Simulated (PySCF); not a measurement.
Input for PySCF:
```python
from pyscf import gto, scf

mol = gto.M(
    atom='''
C    -0.02331881    0.51924115   -0.01539977
O     0.03468978   -0.77243926    0.02290917
H    -1.08639489    0.97405626   -0.04951263
H     0.45655976    1.07094605    0.88097598
H     0.49222972    1.01906489   -0.92233812
''',
    basis='6-31g**',
    charge=-1,
    verbose=5,
)

mf = scf.RHF(mol)
mf = mf.density_fit(auxbasis='def2-universal-jkfit')
mf.kernel()
```

Problem. What does this run give for the HOMO-LUMO gap, number of basis functions, HOMO energy, total energy, nuclear repulsion energy, Mulliken (on the basis functions themselves) charges in atom order?

Solution. 
```json
{
 "HOMO-LUMO gap": "14.65 eV",
 "number_of_basis_functions": "43",
 "HOMO energy": "-1.95 eV",
 "total_energy": "-114.3875 Eh",
 "nuclear_repulsion_energy": "34.8661 Eh",
 "Mulliken (on the basis functions themselves) charges in atom order": "C1 0.26, O2 -0.91, H3 -0.12, H4 -0.12, H5 -0.12"
}
```
